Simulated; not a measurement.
`B[O][AlH][BH2]` + CH₃SH → `[BH2][AlH][S]C` + `BO`  (ligand exchange at the Al–O bond)

Gas-phase electronic energies from the program, PBE0-D4/def2-TZVP geometries. CCSD(T)/CBS adds triple-zeta CCSD(T) − MP2 to the extrapolated MP2 energy (def2 sets, frozen cores). This one scheme is used for every species. DFT in def2-TZVPP. B3LYP here is the variant with VWN-RPA as its local correlation; programs differ in this. One conformer a species, not always the lowest.

| level | ΔE (kJ/mol) |
| --- | --- |
| ωB97X-V | 26.6 |
| B3LYP | 33.4 |
| CCSD/def2-SVP | 26.9 |
| HF/def2-QZVPP | 45.1 |

Task: What does CCSD(T)/CBS give? (An estimate is asked.)

Result: The calculation gave: +23.8 kJ/mol. The listed levels differ from it by 2.8, 9.6, 3.1, 21.3 kJ/mol.

Largest T1 diagnostic among the species: 0.014.

In def2-TZVPP, CCSD(T) changes the Hartree–Fock value by −17.8 kJ/mol (the triples alone add −4.3 kJ/mol) and MP2 changes it by −18.8 kJ/mol. The D4 term adds −5.0 kJ/mol with B3LYP and −2.8 kJ/mol with PBE0; it sums over pairs of atoms, weighted by their polarisabilities, and B3LYP, whose exchange is more repulsive, gets the larger term. From BLYP to BHLYP (50 % exact exchange), in def2-TZVPP and without D4, ΔE moves by +5.3 kJ/mol.

CCSD(T)/CBS has its own doubt, a few kJ/mol and more with outer-core shells, so smaller differences from it don't rank the levels.

Wall times of runs on species here (5 to 10 atoms): CCSD(T)/def2-SVP single point (4 runs), 0.2 to 3.7 s each; wB97X-V/def2-TZVPP single point (4 runs), 0.9 to 12 s each; CCSD(T)/def2-TZVPP single point (4 runs), 1.4 to 71 s each; PBE0-D4/def2-TZVP vibrational analysis (4 runs), 7.5 s to 3.2 min each. They ran on 2 to 4 threads of various Arm Neoverse and Intel Xeon processors (where recorded). Some hosts were shared, and the program was a development build.
